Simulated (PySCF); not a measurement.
Order these species by their calculated properties.

All species are isolated and taken at one optimised geometry, non-relativistic unless stated; the electronic structure was computed with PySCF and density fitting.

The conformers computed, where there is a choice (atom-mapped SMILES and torsion angles):
- `[CH3:1][C:2](=[O:3])[p:4]1[c:5]([F:6])[cH:7][cH:8][c:9]1[SiH3:10]`: C1–C2–P4–C5 -42°
- `[CH2:1]=[CH:2][SiH2:3][Si@@H:4]([CH3:5])[CH2:6][CH3:7]`: C1–C2–Si3–Si4 -110°, C2–Si3–Si4–C5 89°, Si3–Si4–C6–C7 -56°
- `[CH3:1][C:2]([CH3:3])([CH3:4])[C:5]1([CH:6]([F:7])[F:8])[CH2:9][CH2:10]1`: C1–C2–C5–C6 -81°, C2–C5–C6–F7 45°
- `[CH3:1][C@@H:2]([NH2:3])[C@@H:4]1[CH2:5][C@H:6]([C:7]#[N:8])[C@H:9]1[F:10]`: C1–C2–C4–C5 174°, H–N3–C2–C1 61°, H–N3–C2–C1 -179°
- `[CH2:1]=[CH:2][SiH2:3][C@@H:4]([CH3:5])[SiH2:6][CH3:7]`: C1–C2–Si3–C4 -171°, C2–Si3–C4–C5 171°, Si3–C4–Si6–C7 -65°
- `[O:1]=[P:2]1([c:3]2[cH:4][cH:5][cH:6][o:7]2)[CH2:8][CH2:9][CH2:10]1`: O1–P2–C3–C4 178°
- `[CH3:1][CH2:2][Si:3]1([CH3:4])[CH2:5][SiH2:6][CH2:7]1`: C1–C2–Si3–C4 179°

The conformers of `FC1(F)CCCCCCC1` aren't listed.

(1) Rank by dipole moment, lowest first (PBE0/pcSseg-1 at GFN2-xTB geometries).
A. `CC(C)(C)C1(C(F)F)CC1`
B. `C=C[SiH2][C@@H](C)[SiH2]C`
C. `C[C@@H](N)[C@@H]1C[C@H](C#N)[C@H]1F`
D. `C=C[SiH2][Si@@H](C)CC`
E. `c1(F)p(C(C)=O)c(cc1)[SiH3]`

(2) By how much do the two ends of that ranking differ?

(3) Rank by HOMO energy, highest first (PBE0/pcSseg-1 at GFN2-xTB geometries).
A. `C=C[SiH2][C@H]([SiH2]C)C`
B. `CC[Si]1(C)C[SiH2]C1`
C. `C1C(F)(CCCCCC1)F`
D. `F[C@H]1[C@@H](C[C@@H]1C#N)[C@H](N)C`
E. `CC(C)(C)C1(C(F)F)CC1`
F. `C1CCP1(=O)c1ccco1`
G. `CC(=O)p1c(F)ccc1[SiH3]`

(4) Rank by smallest rotational constant, lowest first (GFN2-xTB).
A. `C#CC1=CC=CC=C1[O-]`
B. `CC[Si]1(C)C[SiH2]C1`
C. `C=C[SiH2][C@@H](C)[SiH2]C`
D. `F[C@@H]1[C@@H](C#N)C[C@H]1[C@@H](C)N`
E. `CC(=O)P1C(F)=CC=C1[SiH3]`
F. `C=C[SiH2][Si@@H](C)CC`

(5) By how much do the two ends of that ranking differ?

(6) Rank by HOMO–LUMO gap, lowest first (PBE0/pcSseg-1 at GFN2-xTB geometries).
A. `C[C@@H](N)[C@@H]1C[C@H](C#N)[C@H]1F`
B. `FC1(F)CCCCCCC1`
C. `C=C[SiH2][C@@H](C)[SiH2]C`
D. `C=C[SiH2][Si@@H](C)CC`
E. `C(F)(C1(CC1)C(C)(C)C)F`
F. `C(p1c([SiH3])ccc1F)(=O)C`
G. `O=P1(c2ccco2)CCC1`
H. `CC[Si]1(C)C[SiH2]C1`

(7) By how much do the two ends of that ranking differ?

Answers

(1) B (0.12 D), D (0.57 D), E (1.84 D), A (2.13 D), C (3.92 D).

(2) By 3.80 D, between `C[C@@H](N)[C@@H]1C[C@H](C#N)[C@H]1F` and `C=C[SiH2][C@@H](C)[SiH2]C`.

(3) G (-6.92 eV), F (-7.06 eV), D (-7.16 eV), B (-7.44 eV), A (-7.83 eV), E (-8.31 eV), C (-8.64 eV).

(4) E (0.596 GHz), D (0.692 GHz), F (0.754 GHz), C (0.820 GHz), A (1.022 GHz), B (1.073 GHz).

(5) By 0.477 GHz, between `CC[Si]1(C)C[SiH2]C1` and `CC(=O)p1c(F)ccc1[SiH3]`.

(6) F (5.16 eV), G (6.47 eV), D (7.13 eV), C (7.42 eV), A (7.57 eV), H (8.00 eV), E (9.75 eV), B (9.91 eV).

(7) By 4.75 eV, between `FC1(F)CCCCCCC1` and `CC(=O)p1c(F)ccc1[SiH3]`.

Cost: 9 timed runs behind this (PBE0/pcSseg-1 NMR shielding; inputs of 14 to 24 atoms) took 28 s to 3.1 min of wall time each (median 54 s), on one thread of various Arm Neoverse and Intel Xeon processors (where recorded). Some hosts were shared with other jobs.
